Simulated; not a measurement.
Basis-set extrapolation for `BNCO` (PBE0-D4/def2-TZVP geometry, frozen core). Multiplicity 1, RHF reference.

```tsv
	def2-TZVPP	def2-QZVPP
HF	-195.464137	-195.473687
MP2 correlation	-0.730165	-0.782354
CCSD(T) correlation	-0.790272	not run
```

Energies in hartree. Use E(X) = E(∞) + A·exp(−7.88·√X) for Hartree–Fock and E(X) = E(∞) + B·X^(−2.97) for correlation, with X = 3 and 4, and add CCSD(T) minus MP2 of the smaller set to the MP2 limit.

What is the CCSD(T) energy at the basis-set limit?

HF limit: -195.473687 + (-0.009550) × 0.13774 = -195.47500. MP2 limit: -0.782354 + (-0.052189) × 0.74074 = -0.82101. Higher-order term: -0.790272 − (-0.730165) = -0.06011. Total: -196.35612 hartree, 63.8 kcal/mol below CCSD(T)/def2-TZVPP.

Wall-clock time of a run on this molecule: PBE0-D4/def2-TZVP vibrational analysis, 1.9 min. It ran on 2 threads of Arm Neoverse V1. Shared host; development build.
